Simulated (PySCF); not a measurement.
Choosing a molecule for a target property.

Species are written as SMILES; each is one conformer at its optimised geometry, gas phase, non-relativistic unless stated. Electronic properties by PySCF.

The conformers computed, where there is a choice (atom-mapped SMILES and torsion angles):
- `[CH3:1][C@@H:2]([Cl:3])[C:4]1=[CH:5][C@:6]2([O:7][CH:8]=[O:9])[CH:10]=[CH:11][C@H:12]1[CH:13]=[CH:14]2`: C1–C2–C4–C5 -1°, C5–C6–O7–C8 61°, C6–O7–C8–O9 0°
- `[F:1][C:2]([F:3])([F:4])[Se:5][SiH3:6]`: F1–C2–Se5–Si6 64°
- `[BH2:1][NH:2][CH2:3][CH2:4][CH3:5]`: B1–N2–C3–C4 -113°, N2–C3–C4–C5 -179°

Task: Wanted: HOMO energy below -9.5 eV (CAM-B3LYP/def2-SVPD) and lowest singlet excitation above 5 eV (TDDFT CAM-B3LYP/def2-SVPD), at PBE0-D3(BJ)/def2-SVP geometries. Which candidate meets both?
A. `C[C@@H](Cl)C1=C[C@]2(OC=O)C=C[C@H]1C=C2`
B. `C1CCCB1`
C. `BNCCC`
D. `FC(F)(F)[Se][SiH3]`

Result: B. Computed values:
```csv
species,HOMO energy,lowest singlet excitation
C1CCCB1,-9.78 eV,5.91 eV
BNCCC,-9.23 eV,7.24 eV
FC(F)(F)[Se][SiH3],-8.82 eV,4.97 eV
C[C@@H](Cl)C1=C[C@]2(OC=O)C=C[C@H]1C=C2,-7.82 eV,5.10 eV
```

Run times: 4 timed runs behind this (TDDFT CAM-B3LYP/def2-SVPD; inputs of 9 to 25 atoms) needed 52 s to 3.1 min of wall time each, on 1 to 2 threads of various Arm Neoverse and Intel Xeon processors (where recorded). Some hosts were shared with other jobs, which can slow a run.
